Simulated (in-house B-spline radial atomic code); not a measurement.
A run on Cu (an excited or competing configuration) that did not converge. Method: non-relativistic wB97X, spin-polarised, spherical fractional occupations, exact exchange averaged over the configuration, point nucleus; computed with a B-spline radial code for spherical atoms.

Command:
```bash
python run_scf.py task.json out
```
Settings:
```
Z                29
configuration    [Ne] 3s2 3p5 3d10 4s1 5d1
hamiltonian      nr
method           wb97x
spin_polarised   True
exact_exchange   averaged over the configuration
```

First and last ten iterations of the last attempt (damped for 15 steps, keeping 80 % of the old Fock matrix, then DIIS):
```
 iter        energy (Eh)    residual
    1       -1636.546834    3.87e-01
    2       -1636.375383    2.13e-01
    3       -1637.292710    1.13e-01
    4       -1637.585866    5.69e-02
    5       -1637.667792    3.57e-02
    6       -1637.688961    2.48e-02
    7       -1637.694484    1.78e-02
    8       -1637.695589    1.31e-02
    9       -1637.696695    9.73e-03
   10       -1637.696589    7.32e-03
  111       -1637.697242    8.68e-04
  112       -1637.697126    1.38e-03
  113       -1637.697373    1.73e-03
  114       -1637.697420    1.10e-03
  115       -1637.697224    8.67e-04
  116       -1637.697315    1.28e-03
  117       -1637.697383    1.55e-03
  118       -1637.697378    1.42e-03
  119       -1637.697379    1.41e-03
  120       -1637.697372    1.39e-03
 not converged after 120 iterations
```

The smallest residual met was 4.2e-04; the threshold is about 3e-07. No energy from this run should be used. Time taken, with all properties: 19 s on 1 thread of Arm Neoverse N1, with other jobs on the host.
